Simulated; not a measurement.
Reaction (ligand exchange at a B–Te bond): `CC[Te]B(O)O` + `O[SiH3]` → `OB(O)O[SiH3]` + `CC[TeH]`

Calculated with an electronic-structure code (gas phase, PBE0-D4/def2-TZVP geometries, no zero-point term in ΔE). CBS: MP2 limit from def2 TZ/QZ plus the TZ coupled-cluster correction, frozen cores. DFT in def2-TZVPP. Elements past krypton have def2 core potentials. For Te outer-core shells are correlated without core-valence functions, which leaves a few kJ/mol of doubt a bond. One conformer a species, not always the lowest.

```
         level  ΔE (kJ/mol)
        PBE-D4        -76.4
     r2SCAN-D4        -88.7
       ωB97X-V        -91.5
       ωB97M-V        -92.0
        B2PLYP        -93.8
MP2/def2-TZVPP        -80.8
 HF/def2-QZVPP       -124.6
CCSD/CBS(def2)        -92.4
```

Problem. What does CCSD(T)/CBS give? (Best estimate.)

Solution. Computed: -86.1 kJ/mol. The listed levels differ from it by 9.7, -2.6, -5.4, -5.9, -7.7, 5.3, -38.5, -6.3 kJ/mol.

Largest T1 diagnostic among the species: 0.012.

From PBE to PBE0 (25 % exact exchange), in def2-TZVPP and without D4, ΔE moves by −7.8 kJ/mol. The D4 term adds +5.3 kJ/mol with B3LYP and +3.0 kJ/mol with PBE0; it sums over pairs of atoms, weighted by their polarisabilities, and B3LYP, whose exchange is more repulsive, gets the larger term.

B3LYP here is the variant with VWN-RPA as its local correlation; programs differ in this.

CCSD(T)/CBS has its own doubt, a few kJ/mol and more with outer-core shells, so smaller differences from it don't rank the levels.

Wall times of runs on species here (6 to 13 atoms): PBE-D4/def2-TZVPP single point (4 runs), 1.1 to 8.5 s each on 2 to 4 threads, plus one NVIDIA H100 GPU for one of the runs; PBE0-D4/def2-TZVP vibrational analysis (3 runs), 22 s to 2 min each on 2 to 4 threads. They ran on AMD EPYC 7R13 or Arm Neoverse V1 (where recorded). Some hosts and some GPUs were shared with other jobs. The program was a development build.
